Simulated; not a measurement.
The numbers below are computed, except where a source is named.
Db2+, configuration [Rn] 5f14 6d2 7s1. Level of theory: Dirac Kohn-Sham, PBE, spin-unpolarised, spherical densities, finite nucleus; open shells fill j = l - 1/2 first; Fermi nuclear charge, rms radius 5.96 fm (estimated from 0.836 A^(1/3) + 0.57 fm) (a radial shooting solver on a logarithmic mesh with Libxc functionals).

Unscreened Slater integrals over Kohn-Sham orbitals (eV). Large and small components are both included. Empty in this configuration: 6d5/2.

F0(6d3/2,6d3/2): 11.697
F2(6d3/2,6d3/2): 6.1766
F0(6d3/2,7s1/2): 9.7981
G2(6d3/2,7s1/2): 3.5963
F0(6d3/2,5f7/2): 14.644
F2(6d3/2,5f7/2): 4.4395
G3(6d3/2,5f7/2): 1.6496
G5(6d3/2,5f7/2): 1.2673
F0(6d3/2,5f5/2): 14.695
F2(6d3/2,5f5/2): 4.3213
G1(6d3/2,5f5/2): 1.8966
G3(6d3/2,5f5/2): 1.5287
F0(6d3/2,6d5/2): 11.338
F2(6d3/2,6d5/2): 5.9697
G2(6d3/2,6d5/2): 5.9482
G4(6d3/2,6d5/2): 3.9432
F0(7s1/2,7s1/2): 8.8186
F0(7s1/2,5f7/2): 11.162
G3(7s1/2,5f7/2): 0.57138
F0(7s1/2,5f5/2): 11.189
G3(7s1/2,5f5/2): 0.54447
F0(7s1/2,6d5/2): 9.6169
G2(7s1/2,6d5/2): 3.8957
F0(5f7/2,5f7/2): 27.064
F2(5f7/2,5f7/2): 13.533
F4(5f7/2,5f7/2): 8.8987
F6(5f7/2,5f7/2): 6.5615
F0(5f7/2,5f5/2): 27.443
F2(5f7/2,5f5/2): 13.727
F4(5f7/2,5f5/2): 9.0312
G2(5f7/2,5f5/2): 13.696
G4(5f7/2,5f5/2): 9.0146
G6(5f7/2,5f5/2): 6.6500
F0(5f7/2,6d5/2): 13.881
F2(5f7/2,6d5/2): 3.9442
F4(5f7/2,6d5/2): 1.9494
G1(5f7/2,6d5/2): 1.6799
G3(5f7/2,6d5/2): 1.3613
G5(5f7/2,6d5/2): 1.0542
F0(5f5/2,5f5/2): 27.839
F2(5f5/2,5f5/2): 13.943
F4(5f5/2,5f5/2): 9.1818
F0(5f5/2,6d5/2): 13.924
F2(5f5/2,6d5/2): 3.8325
F4(5f5/2,6d5/2): 1.8636
G1(5f5/2,6d5/2): 1.5157
G3(5f5/2,6d5/2): 1.2571
G5(5f5/2,6d5/2): 0.98106
F0(6d5/2,6d5/2): 11.015
F2(6d5/2,6d5/2): 5.8166
F4(6d5/2,6d5/2): 3.8528

Cost: the calculation behind this needed 0.2 s of wall time on one thread (processor not recorded).
